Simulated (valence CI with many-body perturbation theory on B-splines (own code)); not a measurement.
**Forbidden lines of Rg³⁰⁺**

Method: relativistic CI+MBPT: three valence electrons over a frozen Dirac-Fock core [Xe] 4f14 5d10, radial functions for each j: 8 s, 8 p, 9 d, 9 f, 6 g, 3 h, 2 i, with the one-electron correlation potential Σ1, the two-electron term Σ2, the three-electron term Σ3, Breit, model QED; selected CI, second order for the rest (own B-spline code, finite nucleus).

The last digits are not significant, and no measured levels were compared; by estimate large intervals hold to a few tenths of a per cent, small ones and those within an open d or f shell to about a per cent. Core correlation moves these levels by up to 11000 cm⁻¹, and in measured spectra 5 to 20 % of such shifts remained as error; rates that hang on mixing are uncertain with them. The start configuration was taken from a lighter ion of the sequence.

Lines 51 to 100 of 120 in falling wavelength, among levels below 32.630 eV, chosen from the decays that carry over 1 % of a level's rate. Wavelengths and rates use the calculated energies. Weak lines are less certain than strong ones. Lines between different terms over intervals too small for the method are left out, as are lines whose strength nearly cancels. Where a level lies close to another of its J and parity, the split of strength between their lines is uncertain. The highest levels of a list are the least certain.

Levels are named by their leading jj configuration (3d3/2^4 stands for four electrons in 3d with j = 3/2), which in mixed levels can hold well under half, so a name can repeat and another be missing. Letters in brackets count levels of one name in rising energy.

| λ vac (nm) | Upper | Lower | Type | A (s⁻¹) | Branch % |
| --- | --- | --- | --- | --- | --- |
| 164.8 | (5f5/2 5f7/2^2) J=7/2 [a] | (5f5/2^2 5f7/2) J=7/2 [a] | M1 | 1.34e+03 | 18.0 |
| 164.7 | (5f5/2^2 5f7/2) J=3/2 [b] | (5f5/2^3) J=5/2 | M1 | 1.22e+03 | 87.0 |
| 163.2 | (5f5/2 5f7/2^2) J=1/2 | (5f5/2^2 5f7/2) J=3/2 [b] | M1 | 3.76e+03 | 75.4 |
| 162.7 | (5f5/2 5f7/2^2) J=1/2 | (5f5/2^2 5f7/2) J=1/2 | M1 | 4.88e+02 | 9.8 |
| 158.5 | (5f5/2 5f7/2^2) J=7/2 [a] | (5f5/2^2 5f7/2) J=5/2 [a] | M1 | 4.64e+03 | 62.4 |
| 157.0 | (5f5/2 5f7/2^2) J=5/2 [a] | (5f5/2^2 5f7/2) J=7/2 [b] | M1 | 7.57e+02 | 12.9 |
| 156.4 | (5f5/2 5f7/2^2) J=13/2 [b] | (5f5/2^2 5f7/2) J=11/2 [b] | M1 | 1.14e+03 | 39.8 |
| 156.1 | (5f5/2 5f7/2^2) J=15/2 | (5f5/2^2 5f7/2) J=13/2 | M1 | 2.56e+03 | 57.4 |
| 154.0 | (5f5/2 5f7/2 6s) J=5/2 [a] | (5f5/2^2 6s) J=3/2 | M1 | 3.54e+03 | 1.3 |
| 153.9 | (5f5/2 6s^2) J=5/2 [a] | (5f5/2^2 5f7/2) J=7/2 [c] | M1 | 1.08e+03 | 3.9 |
| 153.8 | (5f5/2 5f7/2^2) J=9/2 [b] | (5f5/2^2 5f7/2) J=7/2 [b] | M1 | 4.73e+03 | 53.0 |
| 153.2 | (5f5/2 5f7/2^2) J=11/2 [a] | (5f5/2^2 5f7/2) J=13/2 | M1 | 3.80e+02 | 7.6 |
| 148.0 | (5f5/2^2 5f7/2) J=7/2 [c] | (5f5/2^2 5f7/2) J=7/2 [a] | M1 | 3.51e+02 | 8.6 |
| 147.9 | (5f5/2 5f7/2^2) J=3/2 [a] | (5f5/2^2 5f7/2) J=3/2 [a] | M1 | 6.28e+03 | 74.4 |
| 146.8 | (5f5/2 5f7/2^2) J=3/2 [a] | (5f5/2^2 5f7/2) J=5/2 [a] | M1 | 9.52e+02 | 11.3 |
| 144.8 | (5f5/2 5f7/2^2) J=3/2 [b] | (5f5/2^2 5f7/2) J=3/2 [b] | M1 | 2.18e+03 | 8.6 |
| 144.4 | (5f5/2 5f7/2^2) J=3/2 [b] | (5f5/2^2 5f7/2) J=1/2 | M1 | 4.16e+03 | 16.4 |
| 144.3 | (5f5/2 5f7/2^2) J=9/2 [a] | (5f5/2^2 5f7/2) J=9/2 [a] | M1 | 5.42e+03 | 61.1 |
| 143.8 | (5f5/2 5f7/2^2) J=3/2 [b] | (5f5/2^2 5f7/2) J=5/2 [b] | M1 | 1.16e+03 | 4.5 |
| 143.0 | (5f5/2 5f7/2 6s) J=9/2 [a] | (5f5/2^2 6s) J=7/2 | M1 | 4.21e+03 | 7.8 |
| 142.9 | (5f5/2^2 5f7/2) J=7/2 [c] | (5f5/2^2 5f7/2) J=5/2 [a] | M1 | 5.39e+02 | 13.2 |
| 142.6 | (5f7/2^3) J=9/2 | (5f5/2 5f7/2^2) J=11/2 [a] | M1 | 1.20e+03 | 6.9 |
| 141.2 | (5f5/2 5f7/2^2) J=13/2 [a] | (5f5/2^2 5f7/2) J=11/2 [a] | M1 | 9.08e+03 | 91.9 |
| 139.2 | (5f5/2 5f7/2^2) J=7/2 [a] | (5f5/2^2 5f7/2) J=9/2 [a] | M1 | 9.92e+01 | 1.3 |
| 139.1 | (5f5/2 6s^2) J=5/2 [a] | (5f5/2 5f7/2^2) J=7/2 [a] | M1 | 5.95e+02 | 2.1 |
| 137.6 | (5f7/2^3) J=9/2 | (5f5/2 5f7/2^2) J=7/2 [a] | M1 | 3.13e+03 | 18.0 |
| 137.2 | (5f5/2^2 5f7/2) J=9/2 [a] | (5f5/2^3) J=9/2 | M1 | 3.82e+03 | 99.3 |
| 136.8 | (5f5/2 5f7/2^2) J=5/2 [b] | (5f5/2^2 5f7/2) J=3/2 [b] | M1 | 2.01e+03 | 7.6 |
| 135.9 | (5f5/2 5f7/2^2) J=5/2 [b] | (5f5/2^2 5f7/2) J=5/2 [b] | M1 | 4.30e+03 | 16.3 |
| 135.5 | (5f5/2 5f7/2^2) J=13/2 [b] | (5f5/2^2 5f7/2) J=15/2 | M1 | 4.26e+02 | 14.8 |
| 134.4 | (5f5/2 5f7/2^2) J=5/2 [a] | (5f5/2^2 5f7/2) J=7/2 [a] | M1 | 1.43e+03 | 24.3 |
| 134.4 | (5f5/2 5f7/2^2) J=11/2 [a] | (5f5/2^2 5f7/2) J=9/2 [a] | M1 | 3.16e+03 | 63.1 |
| 132.9 | (5f7/2^3) J=9/2 | (5f5/2 5f7/2^2) J=9/2 [a] | M1 | 4.03e+03 | 23.2 |
| 132.0 | (5f5/2 5f7/2^2) J=9/2 [b] | (5f5/2^2 5f7/2) J=7/2 [a] | M1 | 5.17e+02 | 5.8 |
| 131.1 | (5f5/2 5f7/2^2) J=5/2 [a] | (5f5/2^2 5f7/2) J=3/2 [a] | M1 | 1.69e+03 | 28.9 |
| 130.5 | (5f7/2^3) J=15/2 | (5f5/2 5f7/2^2) J=13/2 [a] | M1 | 7.49e+03 | 72.1 |
| 130.3 | (5f5/2 5f7/2^2) J=5/2 [a] | (5f5/2^2 5f7/2) J=5/2 [a] | M1 | 6.05e+02 | 10.3 |
| 129.5 | (5f5/2^2 5f7/2) J=5/2 [b] | (5f5/2^3) J=3/2 | M1 | 1.67e+03 | 44.0 |
| 129.0 | (5f5/2^2 5f7/2) J=1/2 | (5f5/2^3) J=3/2 | M1 | 2.93e+03 | 97.9 |
| 128.7 | (5f5/2^2 5f7/2) J=3/2 [b] | (5f5/2^3) J=3/2 | M1 | 6.75e+01 | 4.8 |
| 128.6 | (5f5/2 5f7/2^2) J=17/2 | (5f5/2^2 5f7/2) J=15/2 | M1 | 2.51e+03 | 95.7 |
| 123.6 | (5f5/2 5f7/2^2) J=9/2 [c] | (5f5/2^2 5f7/2) J=9/2 [b] | M1 | 1.09e+03 | 13.3 |
| 122.0 | (5f5/2 5f7/2^2) J=5/2 [b] | (5f5/2^2 5f7/2) J=7/2 [b] | M1 | 1.86e+03 | 7.1 |
| 120.9 | (5f5/2 5f7/2^2) J=1/2 | (5f5/2^2 5f7/2) J=3/2 [a] | M1 | 4.30e+02 | 8.6 |
| 119.3 | (5f5/2 5f7/2^2) J=11/2 [b] | (5f5/2^2 5f7/2) J=13/2 | M1 | 4.26e+02 | 8.1 |
| 119.1 | (5f5/2 5f7/2^2) J=9/2 [a] | (5f5/2^2 5f7/2) J=11/2 [a] | M1 | 1.00e+03 | 11.3 |
| 118.9 | (5f5/2^2 5f7/2) J=7/2 [a] | (5f5/2^3) J=9/2 | M1 | 9.00e+02 | 90.7 |
| 116.5 | (5f5/2 5f7/2^2) J=7/2 [b] | (5f5/2^2 5f7/2) J=5/2 [b] | M1 | 3.38e+03 | 45.9 |
| 114.5 | (5f5/2 5f7/2^2) J=13/2 [b] | (5f5/2^2 5f7/2) J=13/2 | M1 | 1.16e+03 | 40.2 |
| 112.4 | (5f5/2 5f7/2^2) J=9/2 [c] | (5f5/2^2 5f7/2) J=11/2 [b] | M1 | 1.53e+03 | 18.6 |

Cost: the run behind this took 2.8 min of wall time on one thread of Arm Neoverse V1. The host was shared with other jobs.
